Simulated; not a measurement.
Gas-phase electronic energies from the program, PBE0-D4/def2-TZVP geometries. CCSD(T)/CBS adds triple-zeta CCSD(T) − MP2 to the extrapolated MP2 energy (def2 sets, frozen cores). DFT in def2-TZVPP. One conformer a species, not always the lowest.

Consider the redistribution: `B[SiH2]C(N)O` + `FBN[SiH3]` → `B[SiH2]N[SiH3]` + `NC(O)BF`.

(1) Is it downhill or uphill in electronic energy at CCSD(T)/CBS, and by how much? (An estimate is asked.)

(2) What do these levels give: r2SCAN-D4, ωB97M-V, B2PLYP, SCS-MP2/def2-QZVPP, HF/CBS(def2), MP2/CBS(def2)? (An estimate is asked.)

Largest T1 diagnostic among the species: 0.013.

## Answers

(1) Computed: Uphill: ΔE = +46.1 kJ/mol.

(2) The program gave: r2SCAN-D4 47.7, ωB97M-V 47.8, B2PLYP 45.4, SCS-MP2/def2-QZVPP 43.8, HF/CBS(def2) 39.2, MP2/CBS(def2) 45.8 kJ/mol.

In def2-TZVPP, CCSD(T) changes the Hartree–Fock value by +5.8 kJ/mol (the triples alone add +1.1 kJ/mol) and MP2 changes it by +5.5 kJ/mol.

Wall times of runs on species here: CCSD(T)/def2-TZVPP single point (4 runs), 27 s to 3.7 min each. They ran on 2 to 4 threads of various Arm Neoverse and Intel Xeon processors. Shared hosts; development build.
